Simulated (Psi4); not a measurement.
F$_{3}$Ge, charge +1, singlet, geometry from GFN2-xTB (a state made from the parent by changing its charge), with bond 3-2 at 1.25 times its length.

Input for Psi4:
```
memory 2 GB

molecule {
1 1
  F    -1.06955497   -1.29731150    0.03732072
  Ge    0.00000000    0.00000000   -0.00000000
  F     2.07312055   -0.34737610   -0.02846245
  F    -0.58894146    1.57521237   -0.01455076
}

set basis cc-pvdz
set stability_analysis check
set scf_type pk

energy('scf')
print_variables()
```

What does this run give for the number of basis functions, total energy, nuclear repulsion energy?


The number of basis functions is 69. The total energy comes out as -2373.2812 Eh and the nuclear repulsion energy is 294.5586 Eh.
